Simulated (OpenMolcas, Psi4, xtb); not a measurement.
C2H4AlCl (SMILES C=[CH][AlH][Cl]): methods side by side

C2H4AlCl has 8 atoms, charge 0, and is taken as a singlet. As SMILES, `C=[CH][AlH][Cl]`. The coordinates come from a PBE0-D4/def2-TZVP relaxation. This is one conformer, not always the lowest.

```xyz
8

C    -0.3605    1.3038   -0.3106
C     0.4556    0.4789    0.3503
Al    0.2796   -1.4373    0.2127
Cl   -1.2642   -2.1561   -1.0229
H    -1.1562    0.9303   -0.9510
H    -0.2768    2.3870   -0.2466
H     1.2268    0.9360    0.9708
H     1.1878   -2.4998    0.9416
```

Quantity: the dipole moment, in D. The values are calculated.

```json
{"level": "GFN0-xTB", "kind": "semi-empirical", "program": "xtb", "value (D)": "2.03"}
{"level": "HF/def2-SVP", "kind": "Hartree–Fock", "program": "OpenMolcas", "value (D)": "1.91"}
{"level": "SVWN5/def2-SVP", "kind": "LDA", "program": "OpenMolcas", "value (D)": "1.68"}
{"level": "PBE-D3(BJ)/def2-SVP (density fitting)", "kind": "GGA", "program": "Psi4", "value (D)": "1.68", "CPU time": "7 s"}
{"level": "r2SCAN/def2-SVP", "kind": "meta-GGA", "program": "OpenMolcas", "value (D)": "1.79"}
{"level": "PBE0/def2-SVP", "kind": "global hybrid", "program": "OpenMolcas", "value (D)": "1.78"}
```

The values span 1.68 to 2.03 D. Magnitudes only. Times are those of the runs behind each value, whatever else they computed, on shared processors: orders of magnitude only.

Hardware for the timed runs behind this: one thread of Intel Xeon 6975P-C (Granite Rapids) or Intel Xeon Platinum 8259CL (Skylake/Cascade Lake). The hosts were shared with other jobs.
